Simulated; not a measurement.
Single points on [FeCp(CO)2(N2)]+ (C₇H₅FeN₂O₂⁺).

```yaml
crystal:
  periodic: [false, false, false]
  atoms:
    - {symbol: Fe, position_ang: [0.000944, -0.000887, -0.569913]}
    - {symbol: C, position_ang: [0.670960, -1.033770, 1.153426]}
    - {symbol: C, position_ang: [-0.762673, -0.965096, 1.173817]}
    - {symbol: C, position_ang: [-1.161818, 0.404630, 1.158912]}
    - {symbol: C, position_ang: [0.039579, 1.207206, 1.135822]}
    - {symbol: C, position_ang: [1.163235, 0.318213, 1.144929]}
    - {symbol: H, position_ang: [1.279013, -1.947194, 1.166126]}
    - {symbol: H, position_ang: [-1.443748, -1.827252, 1.158418]}
    - {symbol: H, position_ang: [-2.193427, 0.779401, 1.172484]}
    - {symbol: H, position_ang: [0.088285, 2.304182, 1.135548]}
    - {symbol: H, position_ang: [2.218801, 0.622137, 1.145636]}
    - {symbol: C, position_ang: [1.525973, 0.049782, -1.512262]}
    - {symbol: O, position_ang: [2.519166, 0.096880, -2.088778]}
    - {symbol: C, position_ang: [-0.753982, 1.327466, -1.513635]}
    - {symbol: O, position_ang: [-1.231971, 2.200475, -2.088321]}
    - {symbol: N, position_ang: [-0.748055, -1.352483, -1.589990]}
    - {symbol: N, position_ang: [-1.210293, -2.183712, -2.182217]}
basis:
  gaussian: {orbitals: def2-SVP, initial_orbitals: start.molden}
total_charge: 1
hamiltonian: {xc: {text: "exchange = 0.50*pbe_x + 0.50*exact_x\ncorrelation = pbe_c"}}
scf: {omitted_lower_state_checks: [starts]}
output: {orbitals: {seedname: orbitals}}
```

The file start.molden holds the orbitals of an earlier run on this structure, at another level or in another basis.

```sh
$ dft run in.yaml --threads 2 --pin off --events-out ev --progress --plain --max-ram 22528MiB --backend cpu
```

It prints (some lines left out):

```
Functional definition: unnamed
2619 factors; their error is unknown
mean field evaluation 1: about -48757.2311 eV, gradient 1.7e1 eV
mean field evaluation 2: about -48757.9277 eV, gradient 8.0e-1 eV
mean field evaluation 4: about -48758.3858 eV, gradient 4.2e-1 eV
mean field evaluation 8: about -48758.3862 eV, gradient 1.8e-5 eV
mean field -48758.38617560 eV, -1791.8376423322 hartree, gradient 1.8e-5 eV, S^2 0.000000; 0 other end points of the search recorded, 0 dependent functions left out
reference -48758.38619716 eV, -1791.8376431243 hartree; 51, 51 occupied and 159, 159 virtual orbitals, 2619 factors
Total energy: -48758.38619716 eV, -1791.8376431243 hartree
Checks for a lower state left out: starts
```

It took 13 s on 2 threads of AMD EPYC 7R13 on a shared host, peak host memory 1.2 GiB.

First input, but with `hamiltonian: {xc: {text: "exchange = 0.65*pbe_x + 0.35*exact_x\ncorrelation = pbe_c"}}` (abridged; 12 s):

```
Functional definition: unnamed
mean field -48758.68305863 eV, -1791.8485525824 hartree, gradient 2.5e-5 eV, S^2 0.000000
Total energy: -48758.68308854 eV, -1791.8485536813 hartree
Checks for a lower state left out: starts
```

The first input with `hamiltonian: {xc: pbe0, dispersion: d4}` (abridged; 11 s):

```
Functional definition: PBE0
mean field -48759.04855409 eV, -1791.8619842927 hartree, gradient 1.8e-5 eV, S^2 0.000000
Total energy: -48759.53463050 eV, -1791.8798472713 hartree
Checks for a lower state left out: starts
```

First input, but with `gaussian: {orbitals: def2-TZVP, fitting: {mean_field: def2-universal-jkfit}, initial_orbitals: start.molden}`, `hamiltonian: {xc: {name: r2SCANh}, dispersion: d4}` (abridged; 2.4 s, on the card):

```
Functional definition: r2SCANh
mean field -48793.53965654 eV, -1793.1295089289 hartree, gradient 2.2e-5 eV, S^2 0.000000
Total energy: -48793.70099845 eV, -1793.1354381347 hartree
Checks for a lower state left out: starts
```

Geometry: PBE-D4/def2-SVP.

Single mean-field runs in def2-TZVP are fitted with def2-universal-jkfit.
